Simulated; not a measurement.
Someone proposes this structure and relaxes it. GeH3O3 (intended: SMILES [OH][Ge]([OH])[OH]), all coordinates scaled by 1.25.

```xyz
7

O     -1.3397    -1.3502    -0.8376
Ge    -0.3041    -0.1403     0.7548
O     -0.4929     1.9794     0.0385
O      1.8843    -0.6065     0.5178
H     -2.2974    -0.8089    -1.3035
H      0.4003     2.6979     0.3729
H      2.1495    -1.7714     0.4572
```
Charge 0, spin multiplicity 2.

Does this structure survive relaxation with PBE0/def2-TZVP, unrestricted as run, and what comes out?

After 19 energy evaluations the energy has fallen by 6.31 eV and the intended bonds are there. Against the start: Newly counted as bonds: O1–Ge2 (2.25 → 1.78 Å), O1–H5 (1.19 → 0.96 Å), Ge2–O3 (2.25 → 1.78 Å), Ge2–O4 (2.25 → 1.78 Å), O3–H6 (1.19 → 0.96 Å), O4–H7 (1.20 → 0.96 Å). The end point (C3): minimum.

Final geometry:
```xyz
7

O     -1.0310    -1.0582    -0.7443
Ge    -0.1968    -0.0754     0.4803
O     -0.3348     1.6179    -0.0439
O      1.5275    -0.4993     0.3896
H     -1.9169    -0.7362    -0.9353
H      0.2742     2.1994     0.4208
H      1.6778    -1.4483     0.4330
```

At the end point <S²> = 0.75. Bonds are judged by distance (1.2 times the sum of covalent radii, 1.32 for bridging hydrogen, 1.5 where pieces are held stiffly; atoms across a flat four-ring of two O, N, S or halogen bridges, and doubly bridged s-block atoms, are not joined).
